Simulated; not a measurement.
An input meant for Hg₂O₂ (charge 0, singlet).

```yaml
crystal:
  periodic: [false, false, false]
  atoms:
    - {symbol: Hg, position_ang: [-1.845614, 0.162996, -0.969755]}
    - {symbol: Hg, position_ang: [1.845672, -0.163140, 0.969564]}
    - {symbol: O, position_ang: [0.373867, 0.145121, -0.687578]}
    - {symbol: O, position_ang: [-0.373925, -0.144977, 0.687769]}
basis:
  gaussian: {orbitals: def2-mTZVPP, final_grid: {core_spheres: 5, valence_spheres: 4, degree: 11}, nuclear_model: gaussian}
hamiltonian: {xc: {name: r2SCAN}}
outputs: {forces: true}
output: {forces: true}
```

```sh
$ dft run in.yaml --threads 4 --pin off --events-out ev --progress --plain --max-ram 3916MiB
```

Output, abridged:

```
Error: YAML parse error: error: line 11 column 1: unknown field `outputs`, expected one of crystal, accuracy, basis, kpoints, hamiltonian, magnetization, projection, total_charge, correlation, batch, efield, external_charges, scf, relax, neb, saddle, md, ramp, phonons, dielectric, real_time, elastic, magnetic_configurations, gw, evaluate, workflow, output, checkpoint, execution
 9 |   gaussian: {orbitals: def2-mTZVPP, final_grid: {core_spheres: 5,…
10 | hamiltonian: {xc: {name: r2SCAN}}
11 | outputs: {forces: true}
12 | output: {forces: true}
```

In this input the input holds a key that doesn't belong there. The program refused the input.

Timing: the run behind this (4 atoms in its input) lasted 0.05 s of wall time on 4 threads of AMD EPYC 9R45. The host was shared with other jobs. The program was a development build.
